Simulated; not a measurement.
The numbers below are computed, except where a source is named.
Correlation energies from several functionals, in hartree. Species: Be [He] 2s2; Ga+ [Ar] 3d10 4s2; Mc [Rn] 5f14 6d10 7s2 7p3; Sr2+ [Kr]. Level of theory: non-relativistic Kohn-Sham, exchange-only PBE, spin-polarised, spherical densities, point nucleus (a radial shooting solver on a logarithmic mesh with Libxc functionals). Every spin shell is full or empty, so the densities are truly spherical. Functionals are evaluated on that one density, not self-consistently.

functional         Be      Ga+       Mc     Sr2+
PW92         -0.22366  -2.7125  -12.514  -3.3781
VWN5         -0.22440  -2.7252  -12.562  -3.3934
PZ           -0.22338  -2.7086  -12.532  -3.3762
PBE         -0.084388  -1.4295  -7.6146  -1.8140
LYP         -0.094955  -1.4564  -6.3883  -1.7928
PW91        -0.093164  -1.5538  -8.1330  -1.9696
revTPSS     -0.091671  -1.4569  -7.6595  -1.8429
B95         -0.092008  -1.7201  -9.5368  -2.1981

Timing: 4 timed runs behind this needed 0.08 to 0.33 s of wall time each, on one thread (processor not recorded).
